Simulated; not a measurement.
CH5F2NOSi, SMILES `N[SiH](F)OCF`. Total charge 0; spin multiplicity 1. The geometry is a stationary point of PBE0-D4/def2-TZVP. It is one conformer, not always the lowest.

```xyz
11

N     0.525    1.929   -0.788
Si    0.051    0.315   -0.800
F     1.204   -0.728   -1.182
O    -0.365   -0.047    0.748
C    -0.411   -1.310    1.288
F    -1.467   -2.014    0.758
H     1.073    2.337   -0.051
H     0.492    2.501   -1.614
H    -1.020    0.116   -1.791
H    -0.581   -1.219    2.363
H     0.497   -1.881    1.070
```

What is the dipole moment at ωB97M-V/def2-TZVPP? (Estimate.)

Computed: 2.46 D, with components (1.27, 2.07, 0.44) D in this frame, pointing from negative to positive charge.

And with PBE, r2SCAN, B3LYP? (Estimate.)

The program gave: PBE 2.45 D, r2SCAN 2.48 D, B3LYP 2.47 D.

Give the Mulliken charges with ωB97M-V, r2SCAN, B3LYP in def2-TZVPP. (Best estimate.)

Computed: 
```json
{"atom": "N1", "ωB97M-V": "-0.35", "r2SCAN": "-0.44", "B3LYP": "-0.39"}
{"atom": "Si2", "ωB97M-V": "0.69", "r2SCAN": "0.75", "B3LYP": "0.74"}
{"atom": "F3", "ωB97M-V": "-0.31", "r2SCAN": "-0.32", "B3LYP": "-0.33"}
{"atom": "O4", "ωB97M-V": "-0.35", "r2SCAN": "-0.37", "B3LYP": "-0.36"}
{"atom": "C5", "ωB97M-V": "0.14", "r2SCAN": "0.27", "B3LYP": "0.18"}
{"atom": "F6", "ωB97M-V": "-0.23", "r2SCAN": "-0.24", "B3LYP": "-0.24"}
{"atom": "H7", "ωB97M-V": "0.13", "r2SCAN": "0.17", "B3LYP": "0.15"}
{"atom": "H8", "ωB97M-V": "0.12", "r2SCAN": "0.16", "B3LYP": "0.14"}
{"atom": "H9", "ωB97M-V": "-0.05", "r2SCAN": "-0.09", "B3LYP": "-0.09"}
{"atom": "H10", "ωB97M-V": "0.11", "r2SCAN": "0.05", "B3LYP": "0.10"}
{"atom": "H11", "ωB97M-V": "0.11", "r2SCAN": "0.06", "B3LYP": "0.10"}
```

B3LYP here is the variant with VWN-RPA as its local correlation; programs differ in this.

Wall times of runs on this molecule (11 atoms): PBE0-D4/def2-TZVPP single point, 3.3 s; wB97M-V/def2-TZVPP single point, 12 s; PBE0-D4/def2-TZVP relaxation, 51 s. They ran on 4 threads of Arm Neoverse V2. The hosts were shared, and the program was a development build.
